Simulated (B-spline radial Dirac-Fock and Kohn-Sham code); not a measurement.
**5d5/2 photoionisation of Cf⁶⁺ near threshold**

System: Cf⁶⁺ in the configuration [Rn] 5f6. The computed 5d5/2 threshold is 221.4 eV; without correlation, outer thresholds are uncertain by 1 to 2 eV. With an open shell the threshold is an average over the terms of the final ion.

Input file task.json (cfg lists n, l and occupation; rrms is the nuclear radius in fm):

```json
{"items": [{
  "Z": 98,
  "q": 6,
  "cfg": [[1, 0, 2], [2, 0, 2], [2, 1, 6], [3, 0, 2], [3, 1, 6], [3, 2, 10], [4, 0, 2], [4, 1, 6], [4, 2, 10], [4, 3, 14], [5, 0, 2], [5, 1, 6], [5, 2, 10], [5, 3, 6], [6, 0, 2], [6, 1, 6]],
  "A": 251,
  "rrms": 5.8435,
  "do": ["binding", "quiet", "photo", "scan"],
  "hv": [35.7, 56.3, 63.2, 68.2, 77.7, 152.0, 247.0, 340.0, 354.0, 476.0, 636.0, 746.0, 1160.0, 1320.0, 1740.0, 3200.0, 6710.0, 8480.0, 18800.0, 40900.0, 75600.0, 85600.0, 130000.0, 137000.0]
}]}
```

Launch: `python xray_run.py task.json out`

Model: a relativistic central-field model (Hartree-Slater potential of the initial state, Latter tail, multipole expansion of the photon field, Dirac-Fock thresholds). Program: a radial finite-basis atomic code. Interchannel coupling and autoionising resonances are not included, so magnitudes near threshold are approximate.

Q: How do σ and β run from threshold to 400 eV kinetic energy?

A: The cross section has a minimum of 0.17 Mb near 131 eV kinetic energy, a Cooper minimum, where a dipole matrix element changes sign; it needs a radial node in the bound orbital. It is largest at the lowest energy, 0.382 Mb. β ranges from -0.76 (at 130.9 eV) to 1.17.

| kinetic energy (eV) | σ (Mb) | β |
| --- | --- | --- |
| 1.5 | 0.382 | 1.03 |
| 1.9 | 0.380 | 1.05 |
| 2.3 | 0.376 | 1.08 |
| 2.9 | 0.372 | 1.10 |
| 3.7 | 0.367 | 1.12 |
| 4.6 | 0.361 | 1.14 |
| 5.7 | 0.353 | 1.16 |
| 7.2 | 0.344 | 1.17 |
| 9.0 | 0.332 | 1.17 |
| 11.2 | 0.317 | 1.16 |
| 14.0 | 0.300 | 1.12 |
| 17.5 | 0.284 | 1.06 |
| 21.9 | 0.270 | 0.97 |
| 27.4 | 0.253 | 0.85 |
| 34.2 | 0.234 | 0.66 |
| 42.8 | 0.215 | 0.41 |
| 53.5 | 0.198 | 0.11 |
| 66.9 | 0.183 | -0.22 |
| 83.7 | 0.173 | -0.51 |
| 104.7 | 0.167 | -0.71 |
| 130.9 | 0.166 | -0.76 |
| 163.6 | 0.168 | -0.66 |
| 204.6 | 0.170 | -0.45 |
| 255.8 | 0.170 | -0.19 |
| 319.9 | 0.167 | 0.08 |
| 400.0 | 0.159 | 0.34 |

Run: 7.1 s of CPU time on 1 thread of Neoverse-V1 (shared host), peak memory 0.44 GiB.
